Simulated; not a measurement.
`CC#[N+][AlH3-]`. Charge 0, multiplicity 1.

```tsv
atom	x (Å)	y (Å)	z (Å)
C1	0.928	0.667	-1.895
C2	0.322	0.231	-0.662
N3	-0.158	-0.115	0.317
Al4	-1.005	-0.722	2.052
H5	0.477	1.609	-2.212
H6	0.771	-0.087	-2.668
H7	1.999	0.813	-1.746
H8	-1.358	-2.230	1.651
H9	-2.213	0.324	2.127
H10	0.236	-0.491	3.036
```

Q: List the harmonic frequencies (cm⁻¹, unscaled) at PBE0-D4/def2-TZVP. (Best estimate.)

A: the program gave: 23, 96, 96, 310, 395, 395, 526, 526, 746, 763, 763, 980, 1049, 1049, 1398, 1454, 1454, 1856, 1856, 1875, 2437, 3071, 3156, 3156.

Q: Is this a minimum?

A: Yes, all 24 modes are real.

Q: Give the ideal-gas thermochemistry at 298.15 K and 1 bar (rigid rotor, harmonic oscillator; point group C3, symmetry number 3).

A: Zero-point energy 176.0 kJ/mol; H(298) − E = 197.0 kJ/mol; entropy 336.7 J/(mol·K), of which translation 162.0, rotation 95.3, vibration 79.4; G(298) − E = 96.6 kJ/mol. Modes under 100 cm⁻¹ are hindered rotations or soft bends, so the harmonic entropy is rough.

Q: And at 400, 500, 600, 800 and 1000 K?

A: 
```csv
T (K),H − E (kJ/mol),S (J/mol/K),G − E (kJ/mol)
400,208.4,369.3,60.7
500,221.2,397.8,22.3
600,235.4,423.7,-18.8
800,267.1,469.2,-108.2
1000,302.3,508.4,-206.1
```

Wall-clock times of runs on this molecule (10 atoms): PBE0-D4/def2-TZVP relaxation, 15 s; PBE0-D4/def2-TZVP vibrational analysis, 1.7 min. They ran on 2 threads of AMD EPYC 7R13. The hosts were shared, so the times are rough. The program was a development build.
